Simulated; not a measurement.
A set of 12 reactions (ligand exchange), with CCSD(T)/CBS values in kJ/mol:

```csv
reaction,ΔE
`[SiH3][SiH2][O][GeH3]` + `[OH][In]([F])[SH]` → `[F][In]([SH])[O][SiH3]` + `[SiH3][O][GeH3]`,-104.8
`C[S][Zr]([Cl])([S]C)[S]C` + H–F → `C[S][Zr]([F])([S]C)[S]C` + HCl,-4.1
`C[CH2][Al]([CH3])[CH3]` + H₂Se → `[CH3][Al]([CH3])[SeH]` + `CC`,-152.2
`[F][Ti]([Cl])([Cl])[SeH]` + `CNC` → `C[N](C)[Ti]([F])([Cl])[SeH]` + HCl,30.2
`F[SiH](F)S[SiH](Cl)Cl` + `[CH3][AlH][OH]` → `[CH3][AlH][O][SiH](F)F` + `S[SiH](Cl)Cl`,-88.6
`[CH3][Al]([NH2])[SiH3]` + HBr → `[CH3][Al]([SiH3])[Br]` + NH₃,-76.9
`BCC(C)F` + `C=CN[SiH2]Cl` → `BN(C=C)[SiH2]Cl` + `CC(C)F`,-127.9
`[OH][Ga]([SiH3])[GaH2]` + `C=CN[SiH2]Cl` → `C=CN([SiH3])[SiH2]Cl` + `[OH][GaH][GaH2]`,-16.3
`[F][Ga]([SH])[Br]` + `CNC` → `C[N](C)[Ga]([F])[Br]` + H₂S,39.6
`N[SiH2][AsH]O` + `N[SiH](O)Cl` → `N[SiH2]O[SiH](N)Cl` + `O[AsH2]`,-103.4
`O=[CH][GaH][SiH3]` + H–F → `[F][GaH][SiH3]` + `C=O`,-116.9
`B[NH][SnH]([NH2])[OH]` + H₂S → `[NH2][SnH]([OH])[SH]` + `BN`,-63.4
```

Computed with an electronic-structure code on PBE0-D4/def2-TZVP structures; ΔE is electronic, products minus reactants. CBS: MP2 limit from def2 TZ/QZ plus the TZ coupled-cluster correction, frozen cores. This one scheme is used for every species. Functionals use def2-TZVPP. B3LYP here is the variant with VWN-RPA as its local correlation; programs differ in this. Elements past krypton have def2 core potentials. For As, Br, Ga, Ge, In, Se, Sn, Ti, Zr outer-core shells are correlated without core-valence functions, which leaves a few kJ/mol of doubt a bond. Scalar relativity is left out up to krypton. One conformer a species, not always the lowest. Close contacts that the SMILES don't draw, and that count in the energies: H···Zr 2.66 Å in `C[S][Zr]([Cl])([S]C)[S]C`; H···Zr 2.50 Å in `C[S][Zr]([F])([S]C)[S]C`.

Q: Give the mean, mean absolute and largest difference (level minus CCSD(T)/CBS, kJ/mol) for: PBE-D4, PBE0-D4, B3LYP-D4, ωB97X-V, ωB97M-V, B2PLYP, r2SCAN, PBE0, B3LYP, MP2/def2-TZVPP, CCSD(T)/def2-TZVPP, HF/def2-QZVPP, HF/CBS(def2), CCSD/CBS(def2). (An estimate is asked.)

A: the program gave:
```json
{"level": "PBE-D4", "mean": "9.8", "mean absolute": "13.1", "largest": "33.5"}
{"level": "PBE0-D4", "mean": "6.3", "mean absolute": "9.0", "largest": "21.7"}
{"level": "B3LYP-D4", "mean": "1.5", "mean absolute": "5.5", "largest": "11.6"}
{"level": "ωB97X-V", "mean": "0.4", "mean absolute": "5.9", "largest": "-17.3"}
{"level": "ωB97M-V", "mean": "0.4", "mean absolute": "5.5", "largest": "-13.3"}
{"level": "B2PLYP", "mean": "0.1", "mean absolute": "6.2", "largest": "16.7"}
{"level": "r2SCAN", "mean": "3.3", "mean absolute": "8.5", "largest": "20.2"}
{"level": "PBE0", "mean": "7.0", "mean absolute": "11.3", "largest": "21.9"}
{"level": "B3LYP", "mean": "2.7", "mean absolute": "10.4", "largest": "25.0"}
{"level": "MP2/def2-TZVPP", "mean": "-2.4", "mean absolute": "4.0", "largest": "-9.0"}
{"level": "CCSD(T)/def2-TZVPP", "mean": "-0.7", "mean absolute": "2.7", "largest": "5.3"}
{"level": "HF/def2-QZVPP", "mean": "-7.9", "mean absolute": "18.3", "largest": "-35.3"}
{"level": "HF/CBS(def2)", "mean": "-8.0", "mean absolute": "18.4", "largest": "-35.7"}
{"level": "CCSD/CBS(def2)", "mean": "-1.1", "mean absolute": "2.4", "largest": "-5.5"}
```

The largest T1 diagnostic in the set is 0.024, for `[F][Ti]([Cl])([Cl])[SeH]` (customary mark 0.02).

CCSD(T)/CBS is a level of theory with its own doubt, and the functionals carry their triple-zeta basis error, so these figures describe this set and don't rank the functionals.

Wall-clock times of runs on species here (2 to 17 atoms): PBE-D4/def2-TZVPP single point (43 runs), 0.2 to 15 s each on 2 to 5 threads, plus one NVIDIA H100 GPU for 7 of the runs; B3LYP-D4/def2-TZVPP single point (43 runs), 0.25 to 17 s each on 2 to 5 threads, plus one NVIDIA H100 GPU for 7 of the runs; wB97X-V/def2-TZVPP single point (43 runs), 0.4 to 17 s each on 2 to 5 threads, plus one NVIDIA H100 GPU for 7 of the runs; wB97M-V/def2-TZVPP single point (43 runs), 0.55 to 24 s each on 2 to 5 threads, plus one NVIDIA H100 GPU for 7 of the runs; PBE0-D4/def2-TZVP relaxation (43 runs), 0.6 s to 4.6 min each on 2 to 5 threads, plus one NVIDIA H100 GPU for 7 of the runs; PBE0-D4/def2-TZVP vibrational analysis (35 runs), 1.2 s to 4.8 min each on 2 to 4 threads, plus one NVIDIA H100 GPU for 2 of the runs. They ran on various AMD EPYC, Arm Neoverse and Intel Xeon processors (where recorded). Some hosts and some GPUs were shared with other jobs. The program was a development build.
